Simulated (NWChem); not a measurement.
System: Al$_{2}$H$_{6}$; SMILES of its parts [AlH3].[AlH3]

Input file for NWChem:

```
start job
memory heap 200 mb stack 900 mb global 1100 mb
geometry units angstroms noautoz
  Al     1.299318     0.000000    -0.042897
  Al    -1.299318     0.000000    -0.042897
  H      0.000000     1.158038    -0.041900
  H      1.989143     0.000000     1.375709
  H      1.987026     0.000000    -1.462317
  H      0.000000    -1.158038    -0.041900
  H     -1.989143     0.000000     1.375709
  H     -1.987026     0.000000    -1.462317
end
basis spherical
  * library def2-tzvp
end
dft
  xc xpbe96 cpbe96
  iterations 150
  mulliken
end
task dft gradient
```

Parts of the log:

```
             Northwest Computational Chemistry Package (NWChem) 7.3.0
             --------------------------------------------------------

 D2H symmetry detected

                             Geometry "geometry" -> ""
                             -------------------------

 Output coordinates in angstroms (scale by  1.889725989 to convert to a.u.)

  No.       Tag          Charge          X              Y              Z
 ---- ---------------- ---------- -------------- -------------- --------------
    1 Al                  13.0000     0.00000000     1.29931800     0.00000000
    2 Al                  13.0000     0.00000000    -1.29931800     0.00000000
    3 H                    1.0000     0.00000000     0.00000000     1.15803800
    4 H                    1.0000     1.41901300     1.98808450     0.00000000
    5 H                    1.0000    -1.41901300     1.98808450     0.00000000
    6 H                    1.0000     0.00000000     0.00000000    -1.15803800
    7 H                    1.0000     1.41901300    -1.98808450     0.00000000
    8 H                    1.0000    -1.41901300    -1.98808450     0.00000000

 Effective nuclear repulsion energy (a.u.)      78.0054560937

      Symmetry information
      --------------------

 Group name             D2h
 Group number             26
 Group order               8
 No. of unique centers     3

  pbe96 is a nonlocal functional; adding pw91lda local functional.

                                 NWChem DFT Module
                                 -----------------

 Summary of "ao basis" -> "ao basis" (spherical)
 ------------------------------------------------------------------------------
       Tag                 Description            Shells   Functions and Types
 ---------------- ------------------------------  ------  ---------------------
 Al                        def2-tzvp                13       37   5s5p2d1f
 H                         def2-tzvp                 4        6   3s1p

      Symmetry analysis of basis
      --------------------------

        ag         25
        au          4
        b1g        14
        b1u        14
        b2g         5
        b2u        22
        b3g        11
        b3u        15

            General Information
            -------------------
          SCF calculation type: DFT
          Wavefunction type:  closed shell.
          No. of atoms     :     8
          No. of electrons :    32
           Alpha electrons :    16
            Beta electrons :    16
          Charge           :     0
          Spin multiplicity:     1
          Use of symmetry is: on ; symmetry adaption is: on
          Maximum number of iterations: 150
          AO basis - number of functions:   110
                     number of shells:    50
          Convergence on energy requested:  1.00D-06
          Convergence on density requested:  1.00D-05
          Convergence on gradient requested:  5.00D-04

              XC Information
              --------------
          PerdewBurkeErnzerhof Exchange Functional  1.000
            Perdew 1991 LDA Correlation Functional  1.000 local
           PerdewBurkeErnz. Correlation Functional  1.000 non-local

             Grid Information
             ----------------
          Grid used for XC integration:  medium
          Radial quadrature: Mura-Knowles
          Angular quadrature: Lebedev.
          Tag              B.-S. Rad. Rad. Pts. Rad. Cut. Ang. Pts.
          ---              ---------- --------- --------- ---------
          Al                  1.25       88          11.0       590
          H                   0.35       45          12.0       434
          Grid pruning is: on
          Number of quadrature shells:   178
          Spatial weights used:  Erf1

      Superposition of Atomic Density Guess
      -------------------------------------

 Sum of atomic energies:        -486.74850296

      Non-variational initial energy
      ------------------------------

 Total energy =    -487.207250
 1-e energy   =    -831.260995
 2-e energy   =     266.048289
 HOMO         =      -0.360446
 LUMO         =       0.009155

      Symmetry analysis of molecular orbitals - initial
      -------------------------------------------------

  Numbering of irreducible representations:

     1 ag          2 au          3 b1g         4 b1u         5 b2g
     6 b2u         7 b3g         8 b3u

  Orbital symmetries:

     1 ag          2 b2u         3 ag          4 b2u         5 ag
     6 b3u         7 b1g         8 b2u         9 b1u        10 b3g
    11 ag         12 b2u        13 b1u        14 b3u        15 ag
    16 b1g        17 b3g        18 b2u        19 ag         20 b3u
    21 b1u        22 b2u        23 ag         24 b2g        25 ag
    26 b3u

     ---------------------------------------------
      Total Density - Mulliken Population Analysis
     ---------------------------------------------

    Atom       Charge   Shell Charges
 -----------   ------   -------------------------------------------------------
    1 Al  13    12.58   2.00  0.65  1.33  0.84  0.34  2.91  2.28  0.82  0.90  0.34  0.09  0.06  0.02
    2 Al  13    12.58   2.00  0.65  1.33  0.84  0.34  2.91  2.28  0.82  0.90  0.34  0.09  0.06  0.02
    3 H    1     1.10   0.23  0.59  0.28  0.01
    4 H    1     1.16   0.22  0.57  0.36  0.00
    5 H    1     1.16   0.22  0.57  0.36  0.00
    6 H    1     1.10   0.23  0.59  0.28  0.01
    7 H    1     1.16   0.22  0.57  0.36  0.00
    8 H    1     1.16   0.22  0.57  0.36  0.00

   convergence    iter        energy       DeltaE   RMS-Dens  Diis-err
 ---------------- ----- ----------------- --------- --------- ---------
 d= 0,ls=0.0,diis     1   -488.1344795472 -5.66D+02  3.79D-03  6.66D-01
 d= 0,ls=0.0,diis     2   -488.1578395900 -2.34D-02  2.57D-03  1.75D-02
 d= 0,ls=0.0,diis     3   -488.1592911176 -1.45D-03  1.06D-03  1.39D-02
 d= 0,ls=0.0,diis     4   -488.1622256742 -2.93D-03  6.98D-05  1.18D-04
 d= 0,ls=0.0,diis     5   -488.1622378196 -1.21D-05  4.27D-06  2.10D-07
 d= 0,ls=0.0,diis     6   -488.1622378503 -3.08D-08  1.39D-06  3.80D-08

         Total DFT energy =     -488.162237850340
      One electron energy =     -832.856249036187
           Coulomb energy =      305.884917686285
    Exchange-Corr. energy =      -39.196362594139
 Nuclear repulsion energy =       78.005456093701

 Numeric. integr. density =       32.000008774523

                  Occupations of the irreducible representations
                  ----------------------------------------------

                     irrep           alpha         beta
                     --------     --------     --------
                     ag                5.0          5.0
                     au                0.0          0.0
                     b1g               2.0          2.0
                     b1u               2.0          2.0
                     b2g               0.0          0.0
                     b2u               4.0          4.0
                     b3g               1.0          1.0
                     b3u               2.0          2.0

                       DFT Final Molecular Orbital Analysis
                       ------------------------------------

 Vector   14  Occ=2.000000D+00  E=-2.942335D-01  Symmetry=ag
              MO Center=  8.9D-15,  1.1D-15, -5.7D-15, r^2= 5.4D+00
   Bfn.  Coefficient  Atom+Function         Bfn.  Coefficient  Atom+Function
  ----- ------------  ---------------      ----- ------------  ---------------
    16      0.216502  1 Al py                53     -0.216502  2 Al py
    82      0.132609  4 H  s                 88      0.132609  5 H  s
   100      0.132609  7 H  s                106      0.132609  8 H  s
    76     -0.130814  3 H  s                 94     -0.130814  6 H  s
     4      0.128979  1 Al s                 41      0.128979  2 Al s

 Vector   15  Occ=2.000000D+00  E=-2.843473D-01  Symmetry=b3u
              MO Center= -9.1D-15, -2.5D-14, -4.8D-16, r^2= 5.7D+00
   Bfn.  Coefficient  Atom+Function         Bfn.  Coefficient  Atom+Function
  ----- ------------  ---------------      ----- ------------  ---------------
    15      0.228828  1 Al px                52      0.228828  2 Al px
    82      0.158661  4 H  s                 88     -0.158661  5 H  s
   100      0.158661  7 H  s                106     -0.158661  8 H  s
    83      0.114513  4 H  s                 89     -0.114513  5 H  s
   101      0.114513  7 H  s                107     -0.114513  8 H  s

 Vector   16  Occ=2.000000D+00  E=-2.699709D-01  Symmetry=b1g
              MO Center=  2.4D-16,  2.2D-14,  1.6D-28, r^2= 6.1D+00
   Bfn.  Coefficient  Atom+Function         Bfn.  Coefficient  Atom+Function
  ----- ------------  ---------------      ----- ------------  ---------------
    15      0.214057  1 Al px                52     -0.214057  2 Al px
    82      0.170493  4 H  s                 88     -0.170493  5 H  s
   100     -0.170493  7 H  s                106      0.170493  8 H  s
    83      0.117992  4 H  s                 89     -0.117992  5 H  s
   101     -0.117992  7 H  s                107      0.117992  8 H  s

[...]

                         DFT ENERGY GRADIENTS

    atom               coordinates                        gradient
                 x          y          z           x          y          z
   1 Al      0.000000   2.455355   0.000000    0.000000  -0.000947   0.000000
   2 Al      0.000000  -2.455355   0.000000    0.000000   0.000947   0.000000
   3 H       0.000000   0.000000   2.188375    0.000000   0.000000  -0.001543
   4 H       2.681546   3.756935   0.000000   -0.002315  -0.001120   0.000000
   5 H      -2.681546   3.756935   0.000000    0.002315  -0.001120   0.000000
   6 H       0.000000   0.000000  -2.188375    0.000000   0.000000   0.001543
   7 H       2.681546  -3.756935   0.000000   -0.002315   0.001120   0.000000
   8 H      -2.681546  -3.756935   0.000000    0.002315   0.001120   0.000000
```

Level: PBE/def2-TZVP. Structure relaxed at the PBE0-D3(BJ)/def2-TZVP level.
